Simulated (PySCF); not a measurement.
C₂H₅O₂ (SMILES CC(O)=[OH+]), charge +1, singlet, at a GFN2-xTB geometry. Base run: TPSS/6-31G* in PySCF.

PySCF was given this input:
```python
from pyscf import gto, scf, dft

mol = gto.Mole()
mol.atom = '''
    C    -1.395710    0.143204    0.067479
    C     0.059458   -0.014833   -0.018194
    O     0.548486   -0.533557   -1.063888
    O     0.867484    0.348758    0.912558
    H    -1.659795    1.202130    0.137547
    H    -1.879424   -0.282290   -0.809453
    H    -1.788327   -0.335092    0.967853
    H     1.524551   -0.625261   -1.099834
    H     0.492742    0.748688    1.718822
'''
mol.basis = '6-31g*'
mol.charge = 1
mol.spin = 0
mol.verbose = 4
mol.build()

mf = dft.RKS(mol)
mf.xc = 'tpss'
mf.kernel()
mf.analyze()
```

Each row names what was changed in the base input (with any setting that the change needs).

```csv
change,ΔE vs base (mEh),fitting functions
base,0.000,-
auxbasis = def2-universal-jfit,-0.228,251
auxbasis = def2-universal-jkfit,-0.112,394
auxbasis = cc-pvqz-jkfit,-0.028,679
auxbasis = def2-svp-ri,-14.695,262
auxbasis = even-tempered beta=1.6,-0.117,783
auxbasis = cc-pvdz-jkfit,-0.119,395
auxbasis = def2-tzvp-ri,-0.233,379
auxbasis = autoaux,-0.663,487
auxbasis = cc-pvtz-ri,-0.273,474
```

A fitting set is made for a task (jfit for Coulomb, jkfit for Coulomb and exchange, ri for correlation) and for a family of orbital bases.
